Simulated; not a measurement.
Values are calculated unless marked as measured or tabulated.
Species: the promethium ion Pm3+. Configuration: [Xe] 4f4 (the NIST ground configuration). Code: a radial shooting solver on a logarithmic mesh with Libxc functionals. Model: Dirac Kohn-Sham, Wu-Cohen GGA, spin-unpolarised, spherical densities, point nucleus; open shells fill j = l - 1/2 first.

Normalised radial functions P(r) = r R(r) (large component), r in bohr:

r,4d3/2,5p3/2,4f7/2
0.003005,0.0002,0.0044,0.0000
0.00347,0.0003,0.0057,0.0000
0.00404,0.0004,0.0076,0.0000
0.004666,0.0006,0.0099,0.0000
0.005388,0.0009,0.0128,0.0000
0.006223,0.0013,0.0165,0.0000
0.007187,0.0019,0.0212,0.0000
0.0083,0.0028,0.0271,0.0000
0.009585,0.0040,0.0344,0.0000
0.01107,0.0058,0.0435,0.0000
0.01278,0.0084,0.0546,0.0000
0.01476,0.0121,0.0679,0.0001
0.01705,0.0174,0.0836,0.0001
0.01969,0.0249,0.1017,0.0003
0.02274,0.0354,0.1220,0.0004
0.02627,0.0500,0.1439,0.0007
0.03033,0.0700,0.1664,0.0012
0.03503,0.0970,0.1877,0.0020
0.04046,0.1327,0.2054,0.0033
0.04672,0.1790,0.2163,0.0054
0.05396,0.2375,0.2165,0.0087
0.06232,0.3088,0.2018,0.0138
0.07197,0.3924,0.1686,0.0217
0.08378,0.4907,0.1106,0.0344
0.09676,0.5869,0.0346,0.0521
0.1117,0.6755,-0.0571,0.0776
0.1291,0.7421,-0.1545,0.1132
0.149,0.7685,-0.2423,0.1613
0.1721,0.7354,-0.3013,0.2243
0.1988,0.6258,-0.3124,0.3036
0.2296,0.4301,-0.2613,0.3992
0.2651,0.1517,-0.1454,0.5090
0.3062,-0.1894,0.0218,0.6280
0.3536,-0.5562,0.2092,0.7481
0.4084,-0.8998,0.3727,0.8592
0.4717,-1.1689,0.4657,0.9501
0.5447,-1.3221,0.4520,1.0093
0.6291,-1.3409,0.3199,1.0297
0.7265,-1.2355,0.0870,1.0098
0.839,-1.0402,-0.2031,0.9532
0.969,-0.8013,-0.4942,0.8675
1.119,-0.5639,-0.7318,0.7621
1.292,-0.3608,-0.8767,0.6462
1.493,-0.2083,-0.9119,0.5280
1.738,-0.1031,-0.8393,0.4082
2.007,-0.0464,-0.6962,0.3052
2.318,-0.0181,-0.5190,0.2160
2.676,-0.0060,-0.3462,0.1435
3.091,-0.0016,-0.2064,0.0892
3.57,-0.0004,-0.1085,0.0511
4.123,-0.0001,-0.0491,0.0264
4.761,0.0000,-0.0188,0.0121
5.499,0.0000,-0.0059,0.0048
6.35,0.0000,-0.0015,0.0016
7.334,0.0000,-0.0003,0.0004

4d3/2: eigenvalue -155.81 eV, 1 radial node at r = 0.283 bohr, <r> = 0.679 bohr, 90 % of the charge inside 1.02 bohr. 5p3/2: eigenvalue -47.920 eV, 3 radial nodes at r = 0.102, 0.301, 0.760 bohr, <r> = 1.64 bohr, 90 % of the charge inside 2.37 bohr. 4f7/2 (empty): eigenvalue -31.326 eV, 0 radial nodes, <r> = 0.943 bohr, 90 % of the charge inside 1.61 bohr.

Cost: the run behind this took 0.24 s (wall time) on one thread of Arm Neoverse N1. The host was shared, so the time is rough.
